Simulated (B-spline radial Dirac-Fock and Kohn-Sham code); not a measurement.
## Isotope-shift constants of the inner levels of At

System: neutral astatine, [Xe] 4f14 5d10 6s2 6p5.

Level of theory: first-order field-shift and mass-shift constants from Dirac-Fock ground and hole states with a Fermi nucleus; the mass shift has no relativistic recoil terms; a radial B-spline solver. A binding energy shifts by δE = F·δ⟨r²⟩ + (K_N + K_S)·δ(1/M); F is taken for a change of radius at fixed skin thickness and so holds the higher radial moments.

```csv
level,F (meV/fm²)
K (1s),-2213
L1 (2s),-348.4
L2 (2p1/2),-14.38
L3 (2p3/2),12.96
M1 (3s),-80.92
M2 (3p1/2),-3.534
M3 (3p3/2),3.845
M4 (3d3/2),3.604
M5 (3d5/2),3.386
```

The mass shift is not given and not included below: at this Z its relativistic corrections are large. It matters little for K lines but can be comparable with the field shift of L lines.

Values without a named source are computed, but for edge energies of neutral atoms, which are taken from tables.
